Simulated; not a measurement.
`C[SiH](S)N[SiH3]` + `N[SiH](F)Cl` → `C[SiH](F)S` + `N[SiH](Cl)N[SiH3]`  (redistribution)

Calculated with an electronic-structure code (gas phase, PBE0-D4/def2-TZVP geometries, no zero-point term in ΔE). CBS: MP2 limit from def2 TZ/QZ plus the TZ coupled-cluster correction, frozen cores. DFT in def2-TZVPP. B3LYP here is the variant with VWN-RPA as its local correlation; programs differ in this. Each species was taken in one conformer, which may not be the lowest.

**Question.** Is it downhill or uphill in electronic energy at CCSD(T)/CBS, and by how much? (Best estimate.)

**Answer.** The program gave: Downhill: ΔE = -0.04 eV.

**Question.** What do these levels give: r2SCAN-D4, B3LYP-D4, ωB97X-V, ωB97M-V, B2PLYP, r2SCAN, B3LYP, HF/def2-TZVPP, SCS-MP2/def2-TZVPP, CCSD(T)/def2-TZVPP, MP2/def2-QZVPP, SCS-MP2/def2-QZVPP? (Estimate.)

**Answer.** The program gave: r2SCAN-D4 -0.04, B3LYP-D4 -0.04, ωB97X-V -0.04, ωB97M-V -0.04, B2PLYP -0.05, r2SCAN -0.05, B3LYP -0.05, HF/def2-TZVPP -0.04, SCS-MP2/def2-TZVPP -0.04, CCSD(T)/def2-TZVPP -0.03, MP2/def2-QZVPP -0.03, SCS-MP2/def2-QZVPP -0.04 eV.

Largest T1 diagnostic among the species: 0.011.

Wall times of runs on species here: PBE0-D4/def2-TZVP vibrational analysis (2 runs), 81 s to 2.3 min each. They ran on 2 threads (processor not recorded). Development build of the program.
